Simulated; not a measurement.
Correlation energies from several functionals, in hartree. Species: K4+ [Ne] 3s2 3p3; N3+ [He] 2s2; Ru3+ [Kr] 4d5; Be+ [He] 2s1; Ne3+ [He] 2s2 2p3. Calculated with a radial shooting solver on a logarithmic mesh with Libxc functionals: non-relativistic Kohn-Sham, r2SCAN, spin-polarised, spherical densities, point nucleus; meta-GGA in the generalised Kohn-Sham scheme. Every spin shell is full or empty, so the densities are truly spherical. Functionals are evaluated on that one density, not self-consistently.

| functional | K4+ | N3+ | Ru3+ | Be+ | Ne3+ |
|---|---|---|---|---|---|
| PW92 | -1.2618 | -0.29211 | -3.9157 | -0.17278 | -0.51027 |
| Chachiyo | -1.2371 | -0.28618 | -3.8583 | -0.16938 | -0.49353 |
| PBE | -0.57394 | -0.099136 | -2.1374 | -0.054085 | -0.19943 |
| PBEsol | -0.67540 | -0.12221 | -2.4264 | -0.068882 | -0.24136 |
| LYP | -0.63250 | -0.11966 | -2.0491 | -0.061422 | -0.22653 |
| P86 | -0.66011 | -0.11491 | -2.4196 | -0.054968 | -0.22271 |
| AM05 | -1.1453 | -0.25634 | -3.6413 | -0.15111 | -0.45645 |
| TPSS | -0.58045 | -0.10089 | -2.1387 | -0.052196 | -0.20489 |
| B95 | -0.69814 | -0.12512 | -2.5965 | -0.062160 | -0.23422 |

Timing: 5 timed runs behind this took 0.13 to 0.26 s of wall time each (median 0.15 s), on one thread (processor not recorded).
